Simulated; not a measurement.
Isoelectronic series with 51 electrons, each ion in its NIST ground configuration. All-electron calculation, scalar-relativistic Kohn-Sham, BLYP, spin-unpolarised, spherical densities, finite nucleus; Fermi nuclear charge, rms radius of each element as measured or else 0.836 A^(1/3) + 0.57 fm. Program: a radial shooting solver on a logarithmic mesh with Libxc functionals. Total energies (hartree) and orbital eigenvalues (eV):

| ion | configuration | E (hartree) | 4f | 4d |
|---|---|---|---|---|
| Hg29+ | [Kr] 4d10 4f5 | -19210.7642 | -1001.641 | -1252.894 |
| Tl30+ | [Kr] 4d10 4f5 | -19795.8615 | -1064.779 | -1322.875 |
| Pb31+ | [Kr] 4d10 4f5 | -20391.6529 | -1129.663 | -1394.645 |
| Bi32+ | [Kr] 4d10 4f5 | -20998.2942 | -1196.288 | -1468.204 |
| Po33+ | [Kr] 4d10 4f5 | -21615.8640 | -1264.652 | -1543.554 |
| At34+ | [Kr] 4d10 4f5 | -22244.6811 | -1334.752 | -1620.693 |
| Rn35+ | [Kr] 4d10 4f5 | -22884.3333 | -1406.588 | -1699.626 |
| Fr36+ | [Kr] 4d10 4f5 | -23535.7249 | -1480.156 | -1780.350 |
| Ra37+ | [Kr] 4d10 4f5 | -24198.6080 | -1555.454 | -1862.867 |
| Ac38+ | [Kr] 4d10 4f5 | -24873.4523 | -1632.481 | -1947.179 |
| Th39+ | [Kr] 4d10 4f5 | -25559.6160 | -1711.237 | -2033.289 |
| Pa40+ | [Kr] 4d10 4f5 | -26258.5603 | -1791.717 | -2121.195 |
| U41+ | [Kr] 4d10 4f5 | -26968.7527 | -1873.926 | -2210.905 |
| Np42+ | [Kr] 4d10 4f5 | -27692.5510 | -1957.855 | -2302.413 |
| Pu43+ | [Kr] 4d10 4f5 | -28427.6868 | -2043.513 | -2395.730 |

Cost: 15 timed runs behind this needed 0.09 s of wall time each, on one thread (processor not recorded).
